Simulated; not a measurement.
Reactions of `CC#CCF`.

Calculated with an electronic-structure code (gas phase, PBE0-D4/def2-TZVP geometries, no zero-point term in ΔE). CCSD(T)/CBS adds triple-zeta CCSD(T) − MP2 to the extrapolated MP2 energy (def2 sets, frozen cores). This one scheme is used for every species. Functionals use def2-TZVPP. Scalar relativity is left out up to krypton. Each species was taken in one conformer, which may not be the lowest.

```
                                        reaction  PBE0-D4 (eV)  HF/CBS(def2) (eV)  r2SCAN-D4 (eV)  CCSD(T)/CBS(def2) (eV)
       `CC#CCF` + `C1=CC1` → `FCC1=CC1` + `C#CC`         -0.08              -0.09           -0.09                   -0.10
`CC#CCF` + `[NH2][ZnH]` → `FC[NH][ZnH]` + `C#CC`          0.06               0.01            0.05                    0.03
             `CC#CCF` + `C#C` → `C#CC#CC` + `CF`         -0.45              -0.25           -0.51                   -0.32
              `CC#CCF` + CH₃OH → `CC#COC` + `CF`          0.61               0.60            0.62                    0.69
```

Largest T1 diagnostic: 0.016, for `[NH2][ZnH]`.

Wall times of runs on species here: PBE0-D4/def2-TZVP vibrational analysis (9 runs), 6 s to 4.5 min each. They ran on 2 to 4 threads of various AMD EPYC, Arm Neoverse and Intel Xeon processors (where recorded). Some shared hosts; development build.
